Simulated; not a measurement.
Question: Spin polarisation of the 4d5 shell in neutral molybdenum. Start: [Kr] 4d(up 2.5, down 2.5) 5s(up 0.5, down 0.5); electrons of 4d are moved from spin down to spin up, other shells keep equal spins. Calculated with a radial shooting solver on a logarithmic mesh with Libxc functionals: scalar-relativistic Kohn-Sham, r2SCAN, spin-polarised, spherical densities, finite nucleus; meta-GGA in the generalised Kohn-Sham scheme; Fermi nuclear charge, rms radius of each element as measured or else 0.836 A^(1/3) + 0.57 fm. Estimate the energy gained and the exchange splitting at a moment of 5 Bohr magnetons.

Answer: At moment 5 the spin-polarisation energy is -5.043 eV and the 4d exchange splitting 4.153 eV, that is 0.831 eV per Bohr magneton; E = -I m^2/4 would give I = 0.807 eV.

Cost: of two timed runs behind this, the shorter took 0.24 s of wall time and the longer 0.26 s, on one thread (processor not recorded).
